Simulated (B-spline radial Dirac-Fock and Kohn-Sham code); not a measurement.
Calculated with an atomic code on a B-spline grid, using relaxed Dirac-Fock hole states (ΔSCF) with Breit and QED corrections and a finite nucleus. Free atoms and ions in their tabulated ground configurations, energies from the vacuum level.

Question: Order these levels by binding energy, lowest first.
A. Co⁺ 3p3/2
B. Lr⁷⁺ 6p3/2
C. Cs 4d3/2
D. Fe⁴⁺ 3p3/2
E. W³⁺ 5p3/2
F. Yb⁴⁺ 5s

Answer: E (76.73 eV), A (79.11 eV), C (84.21 eV), F (114.7 eV), B (122.0 eV), D (130.1 eV).

Question: Order these levels by binding energy, lowest first.
A. Lr³⁺ 2s
B. Hs⁴⁺ 2p1/2
C. Pa⁴⁺ 2p1/2
D. Fm⁵⁺ 2p1/2
E. Bk²⁺ 2p1/2
F. Cf⁷⁺ 2s

Answer: C (20359.1 eV), E (24389.5 eV), F (26140.7 eV), D (26718.9 eV), A (30124.3 eV), B (33758.9 eV).

Question: Order these levels by binding energy, lowest first.
A. La³⁺ 4s
B. Br⁺ 3p1/2
C. Pu⁴⁺ 5d3/2
D. Ac⁷⁺ 5d3/2
E. P⁷⁺ 2s
F. Zr⁺ 3p3/2

Answer: C (166.8 eV), D (171.7 eV), B (213.5 eV), A (320.1 eV), F (350.1 eV), E (361.4 eV).
